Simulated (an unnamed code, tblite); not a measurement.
Removing an electron: BMe2(OEt) (C4H11BO). Total charge 0; singlet. Geometry: r2SCAN-D4/def2-SVP. The unnamed code, gas phase; energy differences of separate SCF runs; the oxidised species was run as a doublet alone.

```tsv
atom	x (Å)	y (Å)	z (Å)
B1	-0.233	-0.482	-0.805
C2	0.078	-1.618	-1.849
H3	-0.787	-1.781	-2.517
H4	0.351	-2.576	-1.383
H5	0.903	-1.305	-2.515
C6	-0.721	0.958	-1.254
H7	-0.158	1.774	-0.768
H8	-1.780	1.110	-0.970
H9	-0.657	1.102	-2.343
O10	-0.080	-0.813	0.510
C11	-0.288	0.088	1.588
C12	1.027	0.675	2.060
H13	-0.993	0.889	1.301
H14	-0.761	-0.490	2.400
H15	0.873	1.317	2.941
H16	1.729	-0.128	2.334
H17	1.496	1.282	1.269
```

The xTB rows come from tblite. Correlated methods freeze 6 core orbitals. The rows differ in basis, and correlated rows in double-zeta sets carry the largest basis error. In CCSD on the charge 1 doublet the largest single amplitude is 0.26, so its Hartree–Fock determinant may place the open shell otherwise than the density functionals do.

| level | −HOMO (eV) | vertical IE (eV) | −LUMO (eV) | HOMO–LUMO gap (eV) | remarks |
| --- | --- | --- | --- | --- | --- |
| GFN1-xTB | 11.83 | 14.83 | 5.58 | 6.25 | – |
| GFN2-xTB | 10.61 | 13.54 | 4.81 | 5.80 | – |
| PBE-D4/def2-TZVP | 6.56 | 9.57 | 0.35 | 6.21 | – |
| PBE0-D4/def2-TZVP | 8.01 | 10.00 | -0.68 | 8.69 | – |
| ωB97X-V/def2-TZVP | 10.45 | 10.26 | -2.59 | 13.04 | – |
| CCSD/def2-SVP | – | 10.91 | – | – | large T1 (0.057) (+1 doublet) |
| CCSD(T)/def2-SVP | – | 10.91 | – | – | large T1 (0.057) (+1 doublet) |

Run but left out: HF/def2-SVP, MP2/def2-SVP (charge +1 doublet: a determinant that CCSD turns far, T1 0.057).  Raw xTB energy differences between charge states are shifted by several eV; the methods need an empirical correction for them.

Wall-clock times with 17 atoms in the input: PBE-D4/def2-TZVP single point in the unnamed code (2 runs), 2.2 to 5.5 s each on 4 threads; PBE0-D4/def2-TZVP single point in the unnamed code (2 runs), 3.3 to 9.5 s each on 4 threads; wB97X-V/def2-TZVP single point in the unnamed code (2 runs), 9 to 47 s each on 4 threads; CCSD(T)/def2-SVP single point in the unnamed code (2 runs), 24 s to 2.5 min each on 4 threads. They ran on Arm Neoverse V2. The hosts were shared with other jobs. The unnamed code was a development build.
